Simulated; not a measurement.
The structure below was handed to an optimiser as a first guess. F3OSi (intended: SMILES [O][Si](F)(F)F), bond O1-Si2 stretched by 0.9 A.

```xyz
5

O      2.3088    -0.2622     0.3484
Si    -0.1129     0.0226    -0.0282
F     -0.5807     1.4911    -0.3819
F     -0.9368    -0.3807     1.2725
F     -0.6785    -0.8707    -1.2108
```
Charge 0, spin multiplicity 2.

The numbers are results of PBE0/def2-TZVP, unrestricted as run, not measurements.

After 12 energy evaluations the energy has fallen by 326.5 kJ/mol and the intended bonds are there. Against the start: Newly counted as bonds: O1–Si2 (2.47 → 1.65 Å). The end point (Cs): minimum.

Final geometry:
Distances (Å): O1–Si2 1.650, Si2–F3 1.565, Si2–F4 1.565, Si2–F5 1.565; angles (°): O1–Si2–F3 111.6, O1–Si2–F4 105.6, O1–Si2–F5 111.6, F3–Si2–F4 110.4, F3–Si2–F5 107.4, F4–Si2–F5 110.4.

At the end point <S²> = 0.75. Bonds are judged by distance (1.2 times the sum of covalent radii, 1.32 for bridging hydrogen, 1.5 where pieces are held stiffly; atoms across a flat four-ring of two O, N, S or halogen bridges, and doubly bridged s-block atoms, are not joined).
